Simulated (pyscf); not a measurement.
# `[OH][Hf]([F])([F])[F]`, singlet

Gas-phase minimum from PySCF at ωB97X-D3(BJ)/def2-SVP, one conformer. 

SMILES: [F][Hf]([F])([OH])[F]
```xyz
6

O     -0.1454     0.0524     1.3253
Hf     0.2552     0.2828    -0.5296
F      1.7853     1.4185    -0.7318
F     -1.2366     1.0775    -1.4344
F      0.6376    -1.4128    -1.3368
H     -0.3510    -0.0667     2.2510
```

Bond lengths (Å): O1–Hf2 1.912, O1–H6 0.956, Hf2–F3 1.916, Hf2–F4 1.917, Hf2–F5 1.916. Angles (°): Hf2–O1–H6 179.6, O1–Hf2–F3 109.9, O1–Hf2–F4 110.2, O1–Hf2–F5 110.1, F3–Hf2–F4 109.0, F3–Hf2–F5 108.7, F4–Hf2–F5 108.9.

Properties at ωB97X-D3(BJ)/def2-SVP:

```
Item                                                                                                                                                                             Result
---------------------------------------------------------------------------------------------------------------------  ----------------------------------------------------------------
Harmonic wavenumbers, unscaled                                                                                         155, 155, 163, 166, 167, 322, 323, 667, 667, 673, 743, 4042 cm⁻¹
Zero-point energy                                                                                                                                                         11.8 kcal/mol
Rotational symmetry number                                                                                                                                                            3
Entropy of this conformer at 298 K and 1 atm, rigid rotor and harmonic oscillator, modes under 100 cm⁻¹ raised to 100                                                   351.5 J/(mol K)
Dipole moment                                                                                                                                                                    2.80 D
```

Single-point totals, which compare only within one level:

```
level                   total energy (hartree)
----------------------  ----------------------
ωB97X-D3(BJ)/def2-TZVP              -423.93519
PBE/def2-TZVP                       -423.54365
r²SCAN/def2-TZVP                    -423.75047
B3LYP-D3(BJ)/def2-TZVP              -423.90621
PBE0-D3(BJ)/def2-TZVP               -423.50106
M06-2X/def2-TZVP                    -423.64819
ωB97M-D3(BJ)/def2-TZVP              -423.90938
```

Elements past Kr carry the def2 core potentials, without spin-orbit coupling.
